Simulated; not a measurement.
Results of the Gaussian-basis code of the program.

A structure relaxed at PBE0-D4/def2-TZVP, charge 0, multiplicity 1:

| atom | x (Å) | y (Å) | z (Å) |
| --- | --- | --- | --- |
| C1 | -1.4088 | -0.9054 | 1.2296 |
| Si2 | 0.0373 | -0.5627 | 0.0797 |
| Al3 | 0.5356 | 0.0988 | -2.1714 |
| Ge4 | 1.3324 | 1.4334 | -0.2606 |
| H5 | -1.8533 | -1.8773 | 1.0030 |
| H6 | -1.0738 | -0.9086 | 2.2692 |
| H7 | -2.1773 | -0.1393 | 1.1153 |
| H8 | 1.1302 | -1.5766 | 0.2623 |
| H9 | 0.3957 | -0.0097 | -3.7504 |
| H10 | 2.6407 | 1.7468 | 0.4865 |
| H11 | 0.4413 | 2.7007 | -0.2631 |

(1) Give its formula and SMILES.

(2) Summarise the bond lengths by kind.

## Answers

(1) CH7AlGeSi, `C[SiH]1[AlH][GeH2]1`.

(2) 1 × C–Si 1.879 Å; 3 × C–H 1.091 to 1.092 Å; 1 × Al–Si 2.399 Å; 1 × Ge–Si 2.404 Å; 1 × H–Si 1.502 Å; 1 × Al–Ge 2.463 Å; 1 × Al–H 1.589 Å; 2 × Ge–H 1.539 to 1.549 Å.

Wall-clock time of a run on this molecule (11 atoms): PBE0-D4/def2-TZVP relaxation, 36 s. It ran on 4 threads of Arm Neoverse V1. The host was shared, so the time is rough. The program was a development build.
